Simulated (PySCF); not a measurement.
Calculation: TPSSh-D3(BJ)/def2-TZVP // r2SCAN-D4/def2-SVP run with PySCF. Isolated molecules, 0 K electronic values unless said otherwise. One relaxed conformer stands for a flexible species; it need not be the lowest. 

Reference species: [W(NH2)5(CH3)] (neutral, multiplicity 1).

| Item | Value |
|---|---|
| HOMO–LUMO gap | 3.81 eV |
| charge on the central atom (Mulliken) | 1.38 e |
| HOMO | -5.58 eV |
| coordination number | 6 |

Changed species: [W(NH2)2(CH3)4] (4 of 6 NH2 replaced by CH3; the reference has 1 of 6 NH2 replaced by CH3).

Problem. What does the change do to the HOMO–LUMO gap, charge on the central atom (Mulliken), HOMO and coordination number?

Solution. the HOMO–LUMO gap goes up by 0.21 eV, to 4.02 eV; the charge on the central atom (Mulliken) decreases by 0.32 e, to 1.06 e; the HOMO falls by 0.55 eV, to -6.13 eV; the coordination number stays essentially unchanged.
